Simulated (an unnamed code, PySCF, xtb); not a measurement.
Gas-phase reaction 2 R1 → P1, each structure at its B3LYP-D3(BJ)/def2-TZVP stationary point, reached from a drawn start (curvature not checked).
R1, H2 (SMILES [H][H]) (charge 0, multiplicity 1):
```xyz
2

H      0.0000     0.0000     0.3720
H      0.0000     0.0000    -0.3720
```
P1, H4 (SMILES [H][H].[H][H]) (charge 0, multiplicity 1):
```xyz
4

H      0.00000     0.37196    -1.85999
H      0.00000    -0.37196    -1.85999
H      0.00000     0.37196     1.85999
H      0.00000    -0.37196     1.85999
```

P less R. No zero-point or thermal terms. One arrangement of each flexible species, with no search for the lowest. No counterpoise correction.

Programs: unnamed code (Gaussian basis) for Hartree–Fock, density functionals and correlated methods; PySCF for the D3/D4 terms; xtb for the GFN methods. Each number belongs to the level named beside it.

### Question
Estimate the reaction energy that GFN2-xTB returns for this input.

### Answer
0.0 kcal/mol

### Question
Estimate the reaction energy that PBE0-D3(BJ)/def2-TZVPPD returns for this input.

### Answer
-0.1 kcal/mol

### Question
What reaction energy does SCS-MP2/aug-cc-pVTZ give?

### Answer
0.0 kcal/mol

The unnamed code is an electronic-structure program.
